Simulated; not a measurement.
Isolated molecules relaxed with PBE0-D4/def2-TZVP; ΔE leaves out vibrations. CCSD(T)/CBS is the MP2 limit (def2-TZVPP, def2-QZVPP) plus CCSD(T) − MP2 in def2-TZVPP, frozen cores. This one scheme is used for every species. Functionals use def2-TZVPP. B3LYP here is the variant with VWN-RPA as its local correlation; programs differ in this. For Se, Ti outer-core shells are correlated without core-valence functions, which leaves a few kJ/mol of doubt a bond. Scalar relativity is left out up to krypton. One conformer a species, not always the lowest.

Consider the ligand exchange at a Ti–Se bond: `C[Se][Ti]([OH])([F])[F]` + CH₃OH → `C[O][Ti]([OH])([F])[F]` + `C[SeH]`.

(1) Is it downhill or uphill in electronic energy at CCSD(T)/CBS, and by how much? (Estimate.)

(2) What do these levels give: PBE-D4, B3LYP-D4, ωB97X-V, ωB97M-V, B2PLYP, PBE, PBE0, HF/def2-TZVPP, CCSD/def2-TZVPP, HF/def2-QZVPP, HF/CBS(def2), CCSD/CBS(def2)? (An estimate is asked.)

Largest T1 diagnostic among the species: 0.023, so the coupled-cluster value is less sure than usual.

## Answers

(1) Computed: Downhill: ΔE = -37.4 kJ/mol.

(2) Computed: PBE-D4 -34.6, B3LYP-D4 -42.7, ωB97X-V -49.5, ωB97M-V -44.1, B2PLYP -42.7, PBE -37.8, PBE0 -39.3, HF/def2-TZVPP -63.8, CCSD/def2-TZVPP -50.0, HF/def2-QZVPP -64.1, HF/CBS(def2) -64.1, CCSD/CBS(def2) -44.3 kJ/mol.

In def2-TZVPP, CCSD(T) changes the Hartree–Fock value by +20.7 kJ/mol (the triples alone add +6.9 kJ/mol) and MP2 changes it by +27.3 kJ/mol. The D4 term adds +5.5 kJ/mol with B3LYP and +2.9 kJ/mol with PBE0; it sums over pairs of atoms, weighted by their polarisabilities, and B3LYP, whose exchange is more repulsive, gets the larger term.

Wall times of runs on species here (6 to 10 atoms): PBE0-D4/def2-TZVPP single point (4 runs), 1.2 to 4.7 s each on 2 threads, plus one NVIDIA H100 GPU for 2 of the runs; CCSD(T)/def2-QZVPP single point, 87 s on 2 threads. The processor was AMD EPYC 7R13 (where recorded). Some hosts and some GPUs were shared, so the times are rough. The program was a development build.
